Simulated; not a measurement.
`C[CH2][GeH2][Cl]`. Charge 0, multiplicity 1.

```xyz
11

C     0.130   -1.049   -0.978
C     0.648    0.242   -0.361
Ge   -0.360    0.798    1.212
Cl   -2.410    1.114    0.583
H     0.193   -1.884   -0.276
H     0.709   -1.320   -1.865
H    -0.914   -0.951   -1.281
H     1.694    0.143   -0.052
H     0.607    1.067   -1.077
H    -0.416   -0.294    2.293
H     0.118    2.134    1.801
```

(1) List the harmonic frequencies (cm⁻¹, unscaled) at PBE0-D4/def2-TZVP. (An estimate is asked.)

(2) Is this a minimum?

(3) Give the ideal-gas thermochemistry at 298.15 K and 1 bar (rigid rotor, harmonic oscillator; point group C1, symmetry number 1).

(4) And at 400, 500, 600, 800 and 1000 K?

Answers

(1) The program gave: 67, 133, 218, 260, 413, 479, 588, 638, 696, 775, 868, 979, 991, 1061, 1252, 1261, 1410, 1447, 1493, 1498, 2151, 2160, 3047, 3055, 3102, 3117, 3129.

(2) Yes, all 27 modes are real.

(3) Zero-point energy 217.1 kJ/mol; H(298) − E = 236.8 kJ/mol; entropy 344.1 J/(mol·K), of which translation 170.4, rotation 113.7, vibration 60.1; G(298) − E = 134.2 kJ/mol. Modes under 100 cm⁻¹ are hindered rotations or soft bends, so the harmonic entropy is rough.

(4) 
```csv
T (K),H − E (kJ/mol),S (J/mol/K),G − E (kJ/mol)
400,248.2,376.7,97.5
500,261.3,405.9,58.3
600,276.0,432.7,16.4
800,309.4,480.6,-75.1
1000,346.8,522.3,-175.5
```

Wall-clock times of runs on this molecule (11 atoms): PBE0-D4/def2-TZVP relaxation, 18 s; PBE0-D4/def2-TZVP vibrational analysis, 2.3 min. They ran on 4 threads (processor not recorded). The program was a development build.
